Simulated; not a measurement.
The same molecule with X = Ti, Zr, Hf. PBE0-D4/def2-TZVP geometries, multiplicity 1.

Elements past krypton have def2 core potentials. Scalar relativity is left out up to krypton.

| X | molecule | mean X–C bond length / Å | mean X–F bond length / Å | size of the dipole moment (PBE/def2-TZVPP) / D | HOMO–LUMO gap (PBE/def2-TZVPP) / eV | LUMO energy (PBE0/def2-TZVPP) / eV |
| --- | --- | --- | --- | --- | --- | --- |
| Zr | `C#[C][Zr]([F])([F])[F]` | 2.176 | 1.890 | 1.36 | 4.62 | -2.05 |
| Hf | `C#[C][Hf]([F])([F])[F]` | 2.172 | 1.894 | 1.41 | 4.99 | -1.68 |

Question: Give the row for X = Ti, `C#[C][Ti]([F])([F])[F]`. (Estimate.)

Answer: The calculation gave: 
```json
{"X": "Ti", "molecule": "`C#[C][Ti]([F])([F])[F]`", "mean X–C bond length / Å": "2.007", "mean X–F bond length / Å": "1.739", "size of the dipole moment (PBE/def2-TZVPP) / D": "1.64", "HOMO–LUMO gap (PBE/def2-TZVPP) / eV": "3.58", "LUMO energy (PBE0/def2-TZVPP) / eV": "-3.25"}
```

From Ti to Hf the mean X–C bond length isn't monotonic: highest at Zr, lowest at Ti; the mean X–F bond length rises at each step, by 0.155 Å in all; the HOMO–LUMO gap (PBE/def2-TZVPP) rises at each step, by 1.41 eV in all; the LUMO energy (PBE0/def2-TZVPP) rises at each step, by 1.57 eV in all. Dipoles are sizes alone, and their direction can turn along the series.

Positive LUMOs are unbound, so they and the gaps depend on the basis.

Wall-clock times of runs on species here (7 atoms): PBE0-D4/def2-TZVPP single point (3 runs), 2.2 to 2.7 s each; PBE0-D4/def2-TZVP relaxation (3 runs), 15 to 23 s each; PBE0-D4/def2-TZVP vibrational analysis (3 runs), 85 s to 1.7 min each. They ran on 4 threads of Arm Neoverse V1 or Arm Neoverse V2. The hosts were shared, so the times are rough. The program was a development build.
